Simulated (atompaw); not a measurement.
# Plane-wave convergence, PAW (atompaw) potential for Pu

* Element: Pu
* Generator: atompaw 4.2.0.5
* Type: PAW
* Functional: LDA (PW92)
* Relativity: scalar-relativistic
* Frozen core: [Xe] 4f14 5d10
* Valence charge: 16
* Reference configuration: 5f6 6s2 6p6 6d0 7s2 7p0
* Partial waves: 6s (bound): rc 1.95 bohr; 7s (bound): rc 1.95 bohr; 6p (bound): rc 2.10 bohr; 7p (bound, empty): rc 2.70 bohr; 6d (bound, empty): rc 2.80 bohr; 6d channel at 4.95 Ry: rc 2.80 bohr; 5f (bound): rc 1.10 bohr; 5f channel at 1.85 Ry: rc 2.80 bohr
* Local potential: troulliermartins scheme with l = 4 at 0 Ry, radius 2.50 bohr
* Core correction: smooth core density matched at 2.35 bohr
* Augmentation charge: sinc compensation charge, radius 2.20 bohr; PAW radius 2.80 bohr; waves and projectors: custom rrkj gramschmidtortho

The pseudo-atom Hamiltonian at the reference potential is diagonalised in spherical Bessel functions j_l(qr) that vanish at 20 bohr, with q² up to the cutoff. All-electron valence levels (Ry): 6s -3.6203, 7s -0.2967, 6p -1.6566, 7p -0.0754, 6d -0.1092, 5f -0.1563.

How do the lowest levels (Ry) of each channel move with the cutoff, and are there ghosts?

```
cutoff (Ry)     s #1     s #2    s #3     p #1     p #2    p #3     d #1     f #1  Σ f·Δε (mRy)
          8  -3.5832  -0.2930  0.0044  -1.6174  -0.0624  0.0605  -0.1003   0.0977        1839.8
         18  -3.6201  -0.2966  0.0038  -1.6562  -0.0752  0.0553  -0.1091   0.0977        1525.8
         30  -3.6202  -0.2967  0.0038  -1.6565  -0.0753  0.0553  -0.1092   0.0977        1523.5
         50  -3.6203  -0.2967  0.0038  -1.6565  -0.0753  0.0553  -0.1092   0.0975        1522.0
         70  -3.6203  -0.2967  0.0038  -1.6565  -0.0753  0.0553  -0.1092  -0.0210         810.9
        110  -3.6203  -0.2967  0.0038  -1.6566  -0.0753  0.0553  -0.1092  -0.1544          10.5
        160  -3.6203  -0.2967  0.0038  -1.6566  -0.0753  0.0553  -0.1092  -0.1556           3.2
        260  -3.6203  -0.2967  0.0038  -1.6566  -0.0753  0.0553  -0.1092  -0.1561           0.3
        400  -3.6203  -0.2967  0.0038  -1.6566  -0.0753  0.0553  -0.1092  -0.1562           0.0
```

Result: no extra level below or beside the all-electron valence levels (s, p, d, f tested); 10 mRy is reached at 120 Ry and 1 mRy at 200 Ry.

The atompaw run behind this took 16 s (wall time) on one thread (processor not recorded).
